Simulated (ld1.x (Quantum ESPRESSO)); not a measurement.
**Pseudopotential generation for curium (Cm): TM, PBE, scalar-relativistic.**

Input for ld1.x (Quantum ESPRESSO) 7.5:

```
&input
   title='Cm', zed=96., rel=1, dft='PBE', iswitch=3,
   config='[Rn] 5f7 6d1 7s1.5 7p0',
   nld=4, rlderiv=4.00, eminld=-6.0, emaxld=5.0, deld=0.02
 /
 &inputp
   pseudotype=2, tm=.true., lloc=2,
   nlcc=.true.,
   file_pseudopw='Cm.UPF', file_wfcaegen='ae.wfc', file_wfcncgen='nc.wfc', file_beta='beta', file_chi='chi'
 /
4
6S  1  0   2.00   0.00  1.35  1.35  0.0
6P  2  1   6.00   0.00  1.50  1.50  0.0
5F  4  3   7.00   0.00  1.60  1.60  0.0
6D  3  2   1.00   0.00  3.70  3.70  0.0
 &test
   configts(1)='5f7 6s2 6p6 6d1 7s1.5 7p0'
 /
```

Command:

```bash
ld1.x < Cm.in > Cm.out
```

The program printed (shortened: banner, matrices, multipoles, cross overlaps and the repeated all-electron block are left out):

```
[... start of the log left out ...]
       r < 0.96 : rho core = a sin(br)/r    a=  35.32  b=   2.74

      Integrated core pseudo-charge :  17.96

      Wfc   6S  rcut= 1.364  Using Troullier-Martins method

      Wfc   6P  rcut= 1.508  Using Troullier-Martins method

      Wfc   5F  rcut= 1.585  Using Troullier-Martins method

     ------------------- End of pseudopotential generation -------------------

     Computing logarithmic derivative in   4.02257

       Warning: n=4, l=3 expected 0 nodes, found 1
       Setting wfc to zero for this iteration
       (This warning will only be printed once per wavefunction)

       Warning: n=1, l=0 expected 0 nodes, found 1
       Setting wfc to zero for this iteration
       (This warning will only be printed once per wavefunction)

       Warning: n=2, l=1 expected 0 nodes, found 1
       Setting wfc to zero for this iteration
       (This warning will only be printed once per wavefunction)

       Warning: n=2, l=0 expected 1 nodes, found 2
       Setting wfc to zero for this iteration
       (This warning will only be printed once per wavefunction)

 %%%%%%%%%%%%%%%%%%%%%%%%%%%%%%%%%%%%%%%%%%%%%%%%%%%%%%%%%%%%%%%%%%%%%%%%%%%%%%
     Error in routine run_pseudo (1):
     Errors in PS-KS equation
 %%%%%%%%%%%%%%%%%%%%%%%%%%%%%%%%%%%%%%%%%%%%%%%%%%%%%%%%%%%%%%%%%%%%%%%%%%%%%%

     stopping ...
```

The run stopped because the pseudo-atom solver did not find the valence states with the expected number of nodes, which is the usual sign of a ghost state.

The run took about 2.5 s on one core of a shared server CPU.
